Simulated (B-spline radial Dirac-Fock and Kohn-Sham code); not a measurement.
Method: ΔSCF Dirac-Fock with Breit, self-energy and vacuum polarisation, finite nucleus, configuration average. Computed with a radial finite-basis atomic code. Free neutral atoms.

**Question.** Order these X-ray lines by photon energy, lowest first.
A. Pm Lγ2
B. Cm Mγ
C. Pm Lβ15
D. Gd Lγ2
E. La Lα2
F. Lu Lα1

**Answer.** B (3976.0 eV), E (4633.7 eV), C (6329.0 eV), A (7161.8 eV), F (7655.1 eV), D (8069.7 eV).
